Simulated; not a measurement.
Group exchange: C3H9AlO2 + GaH(CH3)2 → C2H7AlO2 + C3H9Ga

Gas-phase species: C3H9AlO2 `C[CH2][Al]([OH])[O]C`, singlet; GaH(CH3)2, singlet; C2H7AlO2 `C[CH2][Al]([OH])[OH]`, singlet; C3H9Ga `C[CH2][GaH][CH3]`, singlet. The partners trade CH3 for H: O–CH3 and C–H bonds give way to O–H and C–CH3.

Shapes, held fixed at every level: PBE0-D4/def2-TZVP. Flexible molecules stand in one conformer, not always the lowest. Programs: an electronic-structure code. Electronic energies: no zero-point or thermal term.

(1) Estimate ΔE of this reaction.

Answers

(1) The highest level, CCSD(T)/def2-TZVPP, gives ΔE = -47.1 kJ/mol; the levels span -47.1 to -36.4. The column of differences is taken from that level and isn't an error. No measured value is set beside it here. Relativity is left out for Ga. Outer-core shells of Ga are correlated, in sets that cover them unevenly.

```
                level                    kind  ΔE (kJ/mol)  less CCSD(T)/def2-TZVPP
     SPW92/def2-TZVPP                     LDA        -45.9                     +1.2
   PBE0-D4/def2-TZVPP           global hybrid        -45.5                     +1.6
r2SCAN0-D4/def2-TZVPP           global hybrid        -44.9                     +2.2
   wB97X-V/def2-TZVPP  range-separated hybrid        -42.0                     +5.1
    B2PLYP/def2-TZVPP           double hybrid        -43.1                     +4.0
        CCSD/def2-SVP   coupled cluster or CI        -36.4                    +10.7
   CCSD(T)/def2-TZVPP   coupled cluster or CI        -47.1                      0.0
```

Run times: 31 timed runs behind this (inputs of 10 to 15 atoms) took 0.95 s to 3.1 min of wall time each (median 6 s), on 2 to 4 threads of AMD EPYC 7R13 or Arm Neoverse V1 (where recorded), plus one NVIDIA H100 GPU for 8 of the runs. Some hosts and some GPUs were shared with other jobs. The program was a development build.
